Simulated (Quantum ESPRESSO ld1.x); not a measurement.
Results of a calculation; reference values are marked as such.
Problem. Species: the californium ion Cf+. Configuration: [Rn] 5f9 6d1 7s1 (not the ground configuration). Code: ld1.x of Quantum ESPRESSO 7.5. Model: Dirac Kohn-Sham, revPBE, spin-unpolarised, spherical densities, point nucleus; open shells fill j = l - 1/2 first. Some entries of the table are withheld. Estimate them.

orbital  occ.  eigenvalue (eV)  <r^2> (bohr^2)
1s1/2       2          -135467       0.0002170
2s1/2       2         -25932.8        0.003165
2p1/2       2         -25041.0        0.002151
2p3/2       4         -19767.9        0.003310
3s1/2       2         -6682.99         0.02055
3p1/2       2         -6280.49         0.01835
3p3/2       4         -5045.17         0.02440
3d3/2       4              (1)         0.01816
3d5/2       6              (2)         0.01975
4s1/2       2         -1771.46         0.09404
4p1/2       2         -1587.32             (3)
4p3/2       4         -1255.09             (4)
4d3/2       4              (5)          0.1167
4d5/2       6              (6)          0.1247
4f5/2       6         -532.746          0.1142
4f7/2       8         -516.434          0.1179
5s1/2       2         -411.589          0.3886
5p1/2       2         -336.931          0.4164
5p3/2       4         -252.540          0.5333
5d3/2       4         -144.406             (7)
5d5/2       6         -131.853             (8)
6s1/2       2         -65.8981           1.872
6p1/2       2         -43.7158           2.336
6p3/2       4         -30.2270           3.267
5f5/2       6         -15.1409           1.569
5f7/2       3         -13.4371           1.687
7s1/2       1          -9.9691           13.54
6d3/2       1          -7.9506           8.675
6d5/2       0          -7.2205           9.911

Solution. 
(1) 3d3/2 eigenvalue (eV): -4430.01
(2) 3d5/2 eigenvalue (eV): -4189.45
(3) 4p1/2 <r^2> (bohr^2): 0.09314
(4) 4p3/2 <r^2> (bohr^2): 0.1192
(5) 4d3/2 eigenvalue (eV): -969.052
(6) 4d5/2 eigenvalue (eV): -909.529
(7) 5d3/2 <r^2> (bohr^2): 0.6507
(8) 5d5/2 <r^2> (bohr^2): 0.6990

Time and hardware: the run behind this took 1.8 s of wall time on one thread (processor not recorded).
